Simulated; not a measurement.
Reactions of `[SiH3]OC[SiH2]Cl`.

Program: an electronic-structure code. Geometries: PBE0-D4/def2-TZVP. ΔE: electronic, gas phase. CCSD(T)/CBS adds triple-zeta CCSD(T) − MP2 to the extrapolated MP2 energy (def2 sets, frozen cores). This one scheme is used for every species. Functionals use def2-TZVPP. For Ge outer-core shells are correlated without core-valence functions, which leaves a few kJ/mol of doubt a bond. Scalar relativity is left out up to krypton. Each species was taken in one conformer, which may not be the lowest.

```csv
reaction,HF/CBS(def2) (eV),PBE-D4 (eV),ωB97X-V (eV)
`[SiH3]OC[SiH2]Cl` + `C1[SiH2]S1` → `[SiH3]C1[SiH2]S1` + `OC[SiH2]Cl`,1.06,0.65,0.80
`[SiH3]OC[SiH2]Cl` + `C=CCOC=O` → `O=COC[SiH2]Cl` + `C=CCO[SiH3]`,0.08,0.01,0.04
`[SiH3]OC[SiH2]Cl` + `B[CH2][AlH][OH]` → `BC[SiH2]Cl` + `[OH][AlH][CH2]O[SiH3]`,0.38,0.25,0.26
`[SiH3]OC[SiH2]Cl` + `F[SiH2]P` → `F[SiH2]P[SiH3]` + `OC[SiH2]Cl`,0.92,0.39,0.61
`[SiH3]OC[SiH2]Cl` + `BO` → `BOC[SiH2]Cl` + `O[SiH3]`,0.00,-0.03,-0.02
`[SiH3]OC[SiH2]Cl` + `O[SiH]` → `[SiH]O[SiH3]` + `OC[SiH2]Cl`,-0.10,-0.08,-0.07
`[SiH3]OC[SiH2]Cl` + `B[SiH2][GeH3]` → `[SiH3][SiH2][GeH3]` + `BOC[SiH2]Cl`,-0.70,-1.01,-0.88
`[SiH3]OC[SiH2]Cl` + NH₃ → `NCO[SiH3]` + `[SiH3]Cl`,0.19,0.30,0.27
`[SiH3]OC[SiH2]Cl` + `F[Si](F)(S)Cl` → `F[Si](F)(Cl)[SiH2]Cl` + `[SiH3]OCS`,1.14,0.92,1.05
`[SiH3]OC[SiH2]Cl` → `O[SiH]([SiH3])CCl`,0.90,0.41,0.62
```

**Question.** Give the CCSD(T)/CBS values in the same order. (Estimate.)

**Answer.** The calculation gave: 0.77, 0.04, 0.28, 0.61, -0.03, -0.07, -0.86, 0.35, 1.10, 0.58 eV.

Largest T1 diagnostic: 0.016, for `O[SiH]`.

Wall-clock times of runs on species here (4 to 13 atoms): PBE-D4/def2-TZVPP single point (26 runs), 0.4 to 4.8 s each; wB97X-V/def2-TZVPP single point (26 runs), 0.95 to 15 s each; PBE0-D4/def2-TZVP relaxation (26 runs), 2.1 s to 2.7 min each; PBE0-D4/def2-TZVP vibrational analysis (22 runs), 6 s to 4.7 min each. They ran on 2 to 4 threads of various AMD EPYC, Arm Neoverse and Intel Xeon processors (where recorded). Some hosts were shared, and the program was a development build.
